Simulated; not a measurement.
A set of 12 reactions (ligand exchange), with CCSD(T)/CBS values in kJ/mol:

```
                                                                                reaction      ΔE
                        `[Br][InH2]` + `[SiH3]N[SiH3]` → `[SiH3][N]([SiH3])[InH2]` + HBr   100.0
                    `FB(S)[SiH2][SiH3]` + `[OH][SnH3]` → `[SiH3][SiH2][O][SnH3]` + `FBS`  -115.4
                                     `C=[N][GeH2][NH2]` + H–F → `[NH2][GeH2][F]` + `C=N`   -64.5
                   `[SiH3]CS` + `[OH][Ga]([OH])[OH]` → `[OH][Ga]([OH])[O][SiH3]` + CH₃SH  -103.3
                             `C[SiH2]C[SiH2]F` + `NB(O)F` → `C[SiH2]OB(N)F` + `C[SiH2]F`  -100.1
               `C=C(F)O[SiH3]` + `N[SiH2][SiH2]Cl` → `[SiH3]N[SiH2][SiH2]Cl` + `C=C(O)F`    30.9
                                           `[F][Ge][F]` + `CNC` → `C[N](C)[Ge][F]` + H–F    28.9
                                 `CC([SiH3])BF` + `O[SiH2]S` → `O[SiH2]SBF` + `CC[SiH3]`   -56.7
                     `CC(C)[NH][Ga]([Cl])[Cl]` + CH₃OH → `C[O][Ga]([Cl])[Cl]` + `CC(C)N`     0.0
                                       `CN[Si](F)(F)OC` + H–F → `CO[Si](F)(F)F` + CH₃NH₂   -73.2
             `C[SiH](F)S[SiH](O)O` + `O[SiH](O)S` → `O[SiH](O)S[SiH](O)O` + `C[SiH](F)S`    -3.4
`[Cl][GeH2][NH][SiH](Cl)Cl` + `N[SiH](F)F` → `F[SiH](F)N[SiH](Cl)Cl` + `[NH2][GeH2][Cl]`     3.7
```

Isolated molecules relaxed with PBE0-D4/def2-TZVP; ΔE leaves out vibrations. CCSD(T)/CBS adds triple-zeta CCSD(T) − MP2 to the extrapolated MP2 energy (def2 sets, frozen cores). This one scheme is used for every species. DFT in def2-TZVPP. B3LYP here is the variant with VWN-RPA as its local correlation; programs differ in this. Elements past krypton have def2 core potentials. For Br, Ga, Ge, In, Sn outer-core shells are correlated without core-valence functions, which leaves a few kJ/mol of doubt a bond. Scalar relativity is left out up to krypton. One conformer a species, not always the lowest.

**Question.** Give the mean, mean absolute and largest difference (level minus CCSD(T)/CBS, kJ/mol) for: r2SCAN-D4, PBE0-D4, B3LYP-D4, ωB97M-V, B2PLYP, PBE, r2SCAN, B3LYP, HF/def2-TZVPP, MP2/def2-TZVPP, SCS-MP2/def2-TZVPP, HF/def2-QZVPP, MP2/def2-QZVPP, CCSD/CBS(def2). (An estimate is asked.)

**Answer.** Computed: 
```json
{"level": "r2SCAN-D4", "mean": "0.1", "mean absolute": "5.2", "largest": "11.6"}
{"level": "PBE0-D4", "mean": "3.5", "mean absolute": "6.0", "largest": "16.7"}
{"level": "B3LYP-D4", "mean": "0.2", "mean absolute": "4.1", "largest": "11.5"}
{"level": "ωB97M-V", "mean": "1.3", "mean absolute": "4.2", "largest": "17.0"}
{"level": "B2PLYP", "mean": "-1.0", "mean absolute": "6.7", "largest": "14.4"}
{"level": "PBE", "mean": "4.0", "mean absolute": "8.7", "largest": "26.6"}
{"level": "r2SCAN", "mean": "0.0", "mean absolute": "6.1", "largest": "13.5"}
{"level": "B3LYP", "mean": "0.0", "mean absolute": "9.7", "largest": "24.3"}
{"level": "HF/def2-TZVPP", "mean": "-3.6", "mean absolute": "19.7", "largest": "44.6"}
{"level": "MP2/def2-TZVPP", "mean": "-1.2", "mean absolute": "2.1", "largest": "-5.6"}
{"level": "SCS-MP2/def2-TZVPP", "mean": "-2.4", "mean absolute": "4.0", "largest": "-9.9"}
{"level": "HF/def2-QZVPP", "mean": "-4.3", "mean absolute": "20.7", "largest": "43.3"}
{"level": "MP2/def2-QZVPP", "mean": "-0.9", "mean absolute": "2.0", "largest": "-6.1"}
{"level": "CCSD/CBS(def2)", "mean": "-0.2", "mean absolute": "2.8", "largest": "6.6"}
```

The largest T1 diagnostic in the set is 0.015, for `[F][Ge][F]` (customary mark 0.02).

CCSD(T)/CBS is a level of theory with its own doubt, and the functionals carry their triple-zeta basis error, so these figures describe this set and don't rank the functionals.

Wall times of runs on species here (2 to 15 atoms): PBE0-D4/def2-TZVPP single point (46 runs), 0.15 to 13 s each on 2 to 4 threads, plus one NVIDIA H100 GPU for 7 of the runs; r2SCAN-D4/def2-TZVPP single point (46 runs), 0.5 to 12 s each on 2 to 4 threads, plus one NVIDIA H100 GPU for 7 of the runs; wB97M-V/def2-TZVPP single point (46 runs), 0.55 to 25 s each on 2 to 4 threads, plus one NVIDIA H100 GPU for 7 of the runs; CCSD(T)/def2-QZVPP single point (13 runs), 0.75 s to 3.1 min each on 2 to 4 threads, plus one NVIDIA H100 GPU for 4 of the runs; PBE0-D4/def2-TZVP relaxation (46 runs), 0.76 s to 1.9 min each on 2 to 4 threads, plus one NVIDIA H100 GPU for 8 of the runs; PBE0-D4/def2-TZVP vibrational analysis (34 runs), 1.2 s to 4.8 min each on 2 to 4 threads, plus one NVIDIA H100 GPU for one of the runs. They ran on various AMD EPYC, Arm Neoverse and Intel Xeon processors (where recorded). Some hosts and some GPUs were shared, and the program was a development build.
